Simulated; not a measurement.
Species: the einsteinium ion Es2+. Configuration: [Rn] 5f10 7d1 (not the ground configuration). All-electron calculation, Dirac Kohn-Sham, PBEsol, spin-unpolarised, spherical densities, finite nucleus; open shells fill j = l - 1/2 first; Fermi nuclear charge, rms radius 5.85 fm (estimated from 0.836 A^(1/3) + 0.57 fm). Program: a radial shooting solver on a logarithmic mesh with Libxc functionals.

Radial electron density D(r) = 4 pi r^2 rho(r):

| r (bohr) | D(r) (e/bohr) |
|---|---|
| 0.0005981 | 18.05 |
| 0.0008369 | 27.71 |
| 0.001162 | 41.19 |
| 0.001626 | 60.07 |
| 0.002275 | 84.29 |
| 0.003158 | 111.6 |
| 0.004419 | 138.7 |
| 0.006184 | 157.3 |
| 0.008585 | 159.7 |
| 0.01201 | 147.6 |
| 0.01681 | 139.5 |
| 0.02334 | 157.5 |
| 0.03265 | 190.1 |
| 0.04569 | 186.5 |
| 0.06343 | 159.5 |
| 0.08876 | 180.8 |
| 0.1242 | 181.4 |
| 0.1724 | 127.4 |
| 0.2413 | 141.6 |
| 0.3376 | 108.7 |
| 0.4687 | 54.42 |
| 0.6559 | 47.62 |
| 0.9178 | 29.58 |
| 1.284 | 15.91 |
| 1.783 | 6.769 |
| 2.495 | 1.351 |
| 3.491 | 0.1434 |
| 4.846 | 0.2192 |
| 6.782 | 0.1890 |
| 9.49 | 0.02992 |
| 13.17 | 0.0007906 |

D(r) has 5 maxima, at r = 0.00761, 0.0377, 0.107, 0.259, 5.60 bohr, and minima at 0.0163, 0.0666, 0.187, 3.72 bohr, inside which lie 2.12, 10.82, 30.31, 96.08 electrons.

Timing: the run behind this took 0.31 s of wall time on one thread (processor not recorded).
